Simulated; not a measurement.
Start from `[SH][SnH2][Cl]` and change one atom or group to get `C[O][SnH]([SH])[Cl]`.

PBE0-D4/def2-TZVP geometries, multiplicity 1. Each molecule was computed in one conformer, which needn't be the lowest.

Elements past krypton have def2 core potentials.

```json
{"property": "LUMO energy (ωB97M-V/def2-TZVPP) / eV", "`[SH][SnH2][Cl]`": "0.72"}
{"property": "HOMO–LUMO gap (B3LYP/def2-TZVPP) / eV", "`[SH][SnH2][Cl]`": "6.07"}
{"property": "HOMO energy (B3LYP/def2-TZVPP) / eV", "`[SH][SnH2][Cl]`": "-7.53"}
{"property": "HOMO energy (ωB97M-V/def2-TZVPP) / eV", "`[SH][SnH2][Cl]`": "-9.98"}
{"property": "LUMO energy (PBE/def2-TZVPP) / eV", "`[SH][SnH2][Cl]`": "-2.07"}
{"property": "ideal-gas entropy at 298 K and 1 bar (rigid rotor, harmonic PBE0-D4/def2-TZVP) / J/(mol·K)", "`[SH][SnH2][Cl]`": "335"}
```

**Question.** Give the same properties after the change, and the shifts. (An estimate is asked.)

**Answer.** Computed: 
| property | `C[O][SnH]([SH])[Cl]` | shift |
| --- | --- | --- |
| LUMO energy (ωB97M-V/def2-TZVPP) / eV | 0.46 | -0.26 |
| HOMO–LUMO gap (B3LYP/def2-TZVPP) / eV | 5.85 | -0.22 |
| HOMO energy (B3LYP/def2-TZVPP) / eV | -7.67 | -0.14 |
| HOMO energy (ωB97M-V/def2-TZVPP) / eV | -10.16 | -0.18 |
| LUMO energy (PBE/def2-TZVPP) / eV | -2.43 | -0.36 |
| ideal-gas entropy at 298 K and 1 bar (rigid rotor, harmonic PBE0-D4/def2-TZVP) / J/(mol·K) | 408 | 73 |

With PBE0 the HOMO falls by 0.14 eV and the LUMO falls by 0.36 eV, so the gap narrows by about 0.22 eV. PBE moves the HOMO by 0.00 eV and ωB97M-V by -0.18 eV. The zero-point energy changes by 91.3 kJ/mol with +12 modes. Modes under 60 cm⁻¹, often nearly free rotors, make the harmonic entropy too high.

B3LYP here is the variant with VWN-RPA as its local correlation; programs differ in this.

Positive LUMOs are unbound, so they and the gaps depend on the basis.

Wall-clock times of runs on species here (6 to 10 atoms): PBE0-D4/def2-TZVPP single point (2 runs), 2.3 to 2.8 s each; B97M-V/def2-TZVPP single point (2 runs), 5.5 to 6.5 s each; wB97M-V/def2-TZVPP single point (2 runs), 8.5 to 9.5 s each; PBE0-D4/def2-TZVP relaxation (2 runs), 20 to 37 s each; PBE0-D4/def2-TZVP vibrational analysis (2 runs), 69 s to 2.4 min each. They ran on 2 to 4 threads (processor not recorded). The program was a development build.
